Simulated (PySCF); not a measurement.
# Levels of Fm⁶⁹⁺ from EOM-EA-GCCSD

Reference: closed-shell Fm⁷⁰⁺, [Ar] 3d10 4s2; one electron is added. Calculated with PySCF 2.14, two-component X2C-1e with screened spin-orbit coupling, an uncontracted even-tempered set (17 s from 6.2 bohr⁻², ratio 2.6; 15 p from 8 bohr⁻², ratio 2.6; 10 d from 8 bohr⁻², ratio 2.6; 6 f from 8.2 bohr⁻², ratio 2.8); frozen [Ar]; the 84 highest virtual spinors dropped; of the others 68 kept and the rest restored at second order. No Breit or QED terms. Binding energies in eV.

```
level  Koopmans
4p1/2    5517.0
4p3/2    5014.5
```

How does correlation move these levels?

4p1/2: second order 5518.4, EOM-CCSD 5518.1; 4p3/2: second order 5016.6, EOM-CCSD 5016.6.

For comparison, the ionisation energy of Fm⁶⁹⁺ is 5510 ± 50 eV (theoretical estimate listed by NIST; NIST Atomic Spectra Database, ionization energies).

Cost: the PySCF run behind this took 12 s of wall time on one thread of Arm Neoverse V2. The host was shared with other jobs, which can slow a run. Work shared with other runs, such as the integrals, isn't counted.
